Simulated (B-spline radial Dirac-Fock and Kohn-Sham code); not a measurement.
Binding energies of Cf⁴⁺

System: the Cf⁴⁺ ion in the configuration [Rn] 5f8, inside a Watson sphere of charge -4 and radius 1.8 Å (a model of the Madelung potential; inside it an electron's potential energy is raised by 32.0 eV); nuclear rms radius 5.8435 fm (A = 251).

Method: Dirac-Fock ΔSCF + Breit + QED. Computed with a radial B-spline solver. Correlation energy is missing from these numbers. Energies are counted from the vacuum level.

All terms are in eV, carry their sign (relaxation lowers the binding energy) and add up to the binding energy; ⟨r⟩ is the mean radius of the orbital in the initial state.

```
  subshell  −ε (Koopmans)  relaxation    Breit  self-energy  vacuum polarisation  binding energy  ⟨r⟩ (bohr)
    K (1s)       135990.7     -110.70  -599.99      -443.74               122.10        134958.3       0.012
   L1 (2s)        26242.0      -66.18   -77.04       -75.91                20.38         26043.3       0.051
L2 (2p1/2)        25337.8      -72.52  -127.69        -9.20                 3.03         25131.4       0.041
L3 (2p3/2)        20066.6      -65.05   -64.49        -7.08                -0.58         19929.4       0.052
   M1 (3s)         6859.4      -37.85   -15.66       -17.85                 4.82          6792.8       0.133
M2 (3p1/2)         6446.5      -39.64   -26.32        -2.65                 0.80          6378.7       0.125
M3 (3p3/2)         5200.5      -35.51   -12.40        -1.93                -0.18          5150.5       0.145
M4 (3d3/2)         4560.3      -39.49   -11.33         1.06                -0.21          4510.4       0.125
M5 (3d5/2)         4319.0      -38.18    -7.51         0.46                -0.19          4273.6       0.130
   N1 (4s)         1870.5      -18.08    -3.73        -4.86                 1.33          1845.2       0.289
N2 (4p1/2)         1679.4      -18.33    -6.39        -0.63                 0.21          1654.2       0.286
N3 (4p3/2)         1340.3      -16.16    -2.56        -0.45                -0.06          1321.1       0.323
N4 (4d3/2)         1038.5      -16.60    -1.99         0.32                -0.07          1020.1       0.317
N5 (4d5/2)          977.3      -15.98    -1.05         0.17                -0.06           960.3       0.328
N6 (4f5/2)          579.3      -17.13    -0.14         0.30                -0.05           562.3       0.313
N7 (4f7/2)          562.8      -16.79     0.29         0.24                -0.05           546.5       0.318
   O1 (5s)          454.5       -7.37    -0.87        -1.26                 0.35           445.4       0.593
O2 (5p1/2)          374.4       -7.06    -1.46        -0.13                 0.05           365.8       0.613
O3 (5p3/2)          288.8       -5.86    -0.48        -0.08                -0.02           282.3       0.689
O4 (5d3/2)          168.4       -5.08    -0.26         0.09                -0.02           163.1       0.758
O5 (5d5/2)          155.3       -4.74    -0.07         0.06                -0.02           150.5       0.785
 O6,7 (5f)          24.87       -2.65     0.12         0.05                -0.01           22.38       1.082
   P1 (6s)          79.53       -1.30    -0.17        -0.27                 0.08           77.86       1.291
P2 (6p1/2)          52.34       -1.13    -0.26        -0.02                 0.01           50.94       1.404
P3 (6p3/2)          36.15       -0.72    -0.07        -0.01                -0.01           35.35       1.615
```

For the deepest level, K (1s), the Breit terms make up -0.445 % of the binding energy, QED -0.238 % and orbital relaxation -0.082 %.

Spin-orbit splittings: 2p 5202.0 eV, 3p 1228.2 eV, 3d 236.8 eV, 4p 333.2 eV, 4d 59.80 eV, 4f 15.86 eV, 5p 83.49 eV, 5d 12.65 eV.
